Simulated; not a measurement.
Input (B3LYP/def2-TZVPD):

Input:
```yaml
crystal:
  periodic: [false, false, false]
  atoms:
    - {symbol: C, position_ang: [-1.25377532, -0.54779303, 0.86879879]}
    - {symbol: C, position_ang: [-0.30470165, 0.30344922, 0.08992152]}
    - {symbol: C, position_ang: [0.64880199, 1.04288677, 1.03991753]}
    - {symbol: C, position_ang: [-1.11607515, 1.35292572, -0.70725218]}
    - {symbol: C, position_ang: [0.48165564, -0.55710391, -0.92657096]}
    - {symbol: C, position_ang: [1.37265678, -1.63736082, -0.32037582]}
    - {symbol: H, position_ang: [-1.80714966, -1.33918602, 0.37903918]}
    - {symbol: H, position_ang: [-1.53270288, -0.28900820, 1.88163529]}
    - {symbol: H, position_ang: [0.08897221, 1.70599793, 1.70270468]}
    - {symbol: H, position_ang: [1.36001053, 1.65240310, 0.47772700]}
    - {symbol: H, position_ang: [1.21264527, 0.34906462, 1.66348303]}
    - {symbol: H, position_ang: [-0.44392266, 1.99538434, -1.28298361]}
    - {symbol: H, position_ang: [-1.80311032, 0.86803953, -1.40292561]}
    - {symbol: H, position_ang: [-1.70123965, 1.98433435, -0.03688365]}
    - {symbol: H, position_ang: [-0.24251932, -1.02473657, -1.60116672]}
    - {symbol: H, position_ang: [1.08758276, 0.11184261, -1.54572936]}
    - {symbol: H, position_ang: [2.18166675, -1.20900434, 0.27311100]}
    - {symbol: H, position_ang: [0.80005253, -2.30200740, 0.32951173]}
    - {symbol: H, position_ang: [1.82834056, -2.24514775, -1.10415636]}
basis:
  gaussian:
    orbitals: def2-TZVPD
hamiltonian:
  xc: {name: B3LYP}
magnetization: {spin_polarized: true, initial_magnetization: 1}
output: {forces: true}
```

End of the output:

```
Atom 5 at     1.372657    -1.637361    -0.320376 Å, force     0.023201    -0.027639    -0.010607 eV/Å
Atom 6 at    -1.807150    -1.339186     0.379039 Å, force    -0.019366    -0.015619     0.005049 eV/Å
Atom 7 at    -1.532703    -0.289008     1.881635 Å, force    -0.014321    -0.005708     0.019405 eV/Å
Atom 8 at     0.088972     1.705998     1.702705 Å, force     0.005034     0.012659     0.015434 eV/Å
Atom 9 at     1.360011     1.652403     0.477727 Å, force     0.013001     0.015999     0.006403 eV/Å
Atom 10 at     1.212645     0.349065     1.663483 Å, force     0.012546     0.007515     0.016695 eV/Å
Atom 11 at    -0.443923     1.995384    -1.282984 Å, force    -0.004091     0.015570    -0.011383 eV/Å
Atom 12 at    -1.803110     0.868040    -1.402926 Å, force    -0.013941     0.008117    -0.012536 eV/Å
Atom 13 at    -1.701240     1.984334    -0.036884 Å, force    -0.012764     0.015709    -0.003942 eV/Å
Atom 14 at    -0.242519    -1.024737    -1.601167 Å, force    -0.000101    -0.010058    -0.016807 eV/Å
Atom 15 at     1.087583     0.111843    -1.545729 Å, force     0.010292    -0.000138    -0.016857 eV/Å
Atom 16 at     2.181667    -1.209004     0.273111 Å, force     0.016291    -0.011999     0.000937 eV/Å
Atom 17 at     0.800053    -2.302007     0.329512 Å, force     0.009628    -0.019742    -0.000116 eV/Å
Atom 18 at     1.828341    -2.245148    -1.104156 Å, force     0.009070    -0.011012    -0.003524 eV/Å
Dipole moment:     0.012374     0.035189    -0.038859 e Å
```

It need not be the lowest isomer of its formula.
